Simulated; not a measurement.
Species: Fr17+. Configuration: [Xe] 4f14 5d2. Calculated with a radial shooting solver on a logarithmic mesh with Libxc functionals: scalar-relativistic Kohn-Sham, SCAN, spin-unpolarised, spherical densities, finite nucleus; meta-GGA in the generalised Kohn-Sham scheme; Fermi nuclear charge, rms radius 5.6951 fm.

Unscreened Slater integrals over Kohn-Sham orbitals (eV).

integral,value
"F0(5d,5d)",27.543
"F2(5d,5d)",14.774
"F4(5d,5d)",10.190
"F0(5d,5p)",28.996
"F2(5d,5p)",15.419
"G1(5d,5p)",19.286
"G3(5d,5p)",12.287
"F0(5d,5s)",30.040
"G2(5d,5s)",13.942
"F0(5d,4f)",34.400
"F2(5d,4f)",10.021
"F4(5d,4f)",5.0267
"G1(5d,4f)",3.0106
"G3(5d,4f)",3.1534
"G5(5d,4f)",2.6331
"F0(5p,5p)",30.811
"F2(5p,5p)",16.757
"F0(5p,5s)",32.159
"G1(5p,5s)",21.668
"F0(5p,4f)",37.635
"F2(5p,4f)",12.171
"G2(5p,4f)",3.9643
"G4(5p,4f)",3.6055
"F0(5s,5s)",33.800
"F0(5s,4f)",40.566
"G3(5s,4f)",4.9209
"F0(4f,4f)",63.241
"F2(4f,4f)",32.416
"F4(4f,4f)",20.881
"F6(4f,4f)",15.189

Derived for the open shells (J is the average intra-shell exchange parameter used in DFT+U). 5d: Racah B = F2/49 - 5 F4/441 = 0.1860 eV, C = 35 F4/441 = 0.8087 eV, C/B = 4.35, F4/F2 = 0.690, J = (F2 + F4)/14 = 1.783 eV.

Timing: the run behind this took 0.14 s on one thread (processor not recorded).
